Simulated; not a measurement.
Coupled-cluster diagnostics for (MeMg-mu-H)2 (C2H8Mg2).

Geometry of the singlet (B3LYP-D4/def2-SVP):

```xyz
12

Mg   -0.8999   -0.8954    0.5926
C    -2.2367   -2.2675    1.4337
H    -0.9070    0.4143   -0.7608
Mg    0.8958    0.9208   -0.5589
C     2.2392    2.2616   -1.4392
H     0.9006   -0.3829    0.8004
H    -3.2535   -1.8481    1.5324
H    -1.9192   -2.5961    2.4387
H    -2.3280   -3.1775    0.8133
H     3.1377    2.4203   -0.8176
H     2.5891    1.8986   -2.4226
H     1.7820    3.2519   -1.6121
```

Correlated methods freeze 4 core orbitals; core or outer-core shells of Mg are correlated, in sets that lack core-valence functions.

Problem. Estimate the CCSD(T) correlation energy, the shares of MP2 and (T), T1 and the reference's ⟨S²⟩ for: charge 0, singlet, own geometry in def2-TZVP; and the rough time on 4 threads of Arm Neoverse V2 on a shared host.

Solution. 
```csv
state,basis,correlation (eV),MP2 share (%),(T) share (%),T1,⟨S²⟩ (pure),wall time
"charge 0, singlet, own geometry",def2-TZVP,-23.222,90.7,2.3,0.008,0.00 (0.00),58 s
```
Customary marks for T1 are 0.02 (closed shells), 0.045 (open shells) and about 0.05 (3d metals). T1 stays under 0.02 throughout.
